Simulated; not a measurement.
All-electron atom: Fm in [Rn] 5f12.5 7s1.5 (fractional occupations, a model configuration). Calculated with a radial shooting solver on a logarithmic mesh with Libxc functionals: Dirac Kohn-Sham, BLYP, spin-unpolarised, spherical densities, finite nucleus; open shells fill j = l - 1/2 first; Fermi nuclear charge, rms radius 5.89 fm (estimated from 0.836 A^(1/3) + 0.57 fm).

Normalised radial functions P(r) = r R(r) (large component), r in bohr:

r           6p1/2
0.001829   0.0300
0.002955   0.0465
0.004814   0.0734
0.007842   0.1141
0.01267    0.1634
0.02065    0.1921
0.03337    0.1241
0.05436   -0.1002
0.08855   -0.2617
0.1431     0.0659
0.2331     0.3446
0.3767    -0.3309
0.6137    -0.2641
0.9998     0.8408
1.616      0.8219
2.632      0.2402
4.288      0.0210
6.929      0.0004
11.29      0.0000

6p1/2: eigenvalue -34.051 eV, 4 radial nodes at r = 0.0451, 0.135, 0.311, 0.689 bohr, <r> = 1.41 bohr, 90 % of the charge inside 2.05 bohr.

Time and hardware: the run behind this took 0.31 s of wall time on one thread (processor not recorded).
